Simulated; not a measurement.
Coulomb parameter of the 6d shell of the rutherfordium ion Rf2+ in the model configuration [Rn] 5f14 6d1 7s1, as a second difference U = [E(n + 0.5) + E(n - 0.5) - 2 E(n)] / (0.5)^2 with all orbitals relaxed. "Bare": the charge of the atom changes with n. "Screened": the 7s shell takes up the change at fixed total charge, which measures U(6d,6d) + U(7s,7s) - 2 U(6d,7s). Method: Dirac Kohn-Sham, PBE, spin-unpolarised, spherical densities, finite nucleus; open shells are shared between the two j in proportion to 2j + 1; Fermi nuclear charge, rms radius 5.95 fm (estimated from 0.836 A^(1/3) + 0.57 fm); computed with a radial shooting solver on a logarithmic mesh with Libxc functionals.

case                   configuration  E - E(n) (eV)
start              [Rn] 5f14 6d1 7s1          0.000
bare +0.5        [Rn] 5f14 6d1.5 7s1         -7.437
bare -0.5        [Rn] 5f14 6d0.5 7s1          9.720
screened +0.5  [Rn] 5f14 6d1.5 7s0.5          1.214
screened -0.5  [Rn] 5f14 6d0.5 7s1.5         -1.140

U(bare) = 9.131 eV, U(screened by 7s) = 0.296 eV.

Run times: 5 timed runs behind this needed 0.28 to 0.29 s of wall time each (median 0.29 s), on one thread (processor not recorded).
